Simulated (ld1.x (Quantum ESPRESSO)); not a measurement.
## Yb: ultrasoft pseudisation with PBE, scalar-relativistic reference atom.

Yb (Z = 70), ultrasoft, made with ld1.x (Quantum ESPRESSO) 7.5 (PBE, scalar-relativistic). Core [Kr] 4d10, reference 4f14 5s2 5p6 5d0 6s1.5 6p0 (charge +0.5). Waves: 5s (bound): rcut 1.55, rcutus 1.85 bohr; 6s (bound): rcut 1.55, rcutus 1.85 bohr; 5p (bound): rcut 1.90, rcutus 2.20 bohr; 6p (bound, empty): rcut 1.90, rcutus 2.20 bohr; 5d (bound, empty): rcut 2.80, rcutus 3.55 bohr; 5d channel at 0.1 Ry: rcut 2.80, rcutus 3.55 bohr; 4f (bound): rcut 0.55, rcutus 0.75 bohr; 4f channel at 0.55 Ry: rcut 0.55, rcutus 0.75 bohr. Local part: all-electron potential smoothed inside 1.25 bohr (lloc = -2). Core correction: Bessel-smoothed model core inside 0.40 bohr. Augmentation charge: PSQ, inside the norm-conserving radii.

All-electron outer shells of the reference configuration (PBE, scalar-relativistic, ld1.x):

```csv
shell,level (eV),outermost node (bohr),outermost maximum (bohr)
4p,-341.44,0.26,0.48
4d,-181.12,0.24,0.49
5s,-58.16,0.58,1.07
5p,-30.66,0.62,1.24
6s,-6.50,1.46,3.16
4f,-6.21,–,0.49
5d,-3.39,0.70,2.02
6p,-3.22,1.80,4.32
```

(1) Does the generator finish with these settings?

Answers

(1) No. ld1.x (Quantum ESPRESSO) 7.5 stopped with "find_q: too many iterations": no Bessel wave vectors were found that match the logarithmic derivative at the chosen radius.

The run behind this lasted 0.29 s of wall time on one thread (processor not recorded).
